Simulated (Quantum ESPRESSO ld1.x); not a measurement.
Species: the uranium ion U16+. Configuration: [Xe] 4f14 5d8. Calculated with ld1.x of Quantum ESPRESSO 7.5: scalar-relativistic Kohn-Sham, LDA (Slater exchange, Perdew-Zunger correlation), spin-polarised, spherical densities, point nucleus; open shells are filled with parallel spins first. Some entries of the table are withheld. Estimate them.

orbital  occ.  eigenvalue (hartree)  <r^2> (bohr^2)
1s up       1              -4274.78       0.0002615
1s down     1              -4274.78       0.0002615
2s up       1              -808.180        0.003909
2s down     1              -808.163        0.003908
2p up       3              -673.078        0.003498
2p down     3              -673.063        0.003498
3s up       1              -212.105         0.02504
3s down     1              -212.096         0.02504
3p up       3              -174.623         0.02686
3p down     3              -174.613         0.02686
3d up       5              -142.189         0.02236
3d down     5              -142.176         0.02236
4s up       1              -61.9363          0.1154
4s down     1              -61.9197          0.1154
4p up       3              -49.6760          0.1348
4p down     3              -49.6593          0.1347
4d up       5              -37.3807          0.1467
4d down     5              -37.3615          0.1466
4f up       7              -24.3524          0.1451
4f down     7              -24.3320          0.1449
5s up       1              -21.7036          0.4793
5s down     1              -21.6349          0.4786
5p up       3                   (1)          0.5936
5p down     3                   (2)          0.5932
5d up       5              -13.5581          0.7600
5d down     3              -13.4804          0.7609
6s up       0              -10.4237           1.647
6s down     0              -10.3760           1.655
6p up       0              -8.96365           2.025
6p down     0              -8.92548           2.036

Answer. 
(1) 5p up eigenvalue (hartree): -17.7711
(2) 5p down eigenvalue (hartree): -17.6951

Timing: the calculation behind this took 0.92 s (wall time) on one thread (processor not recorded).
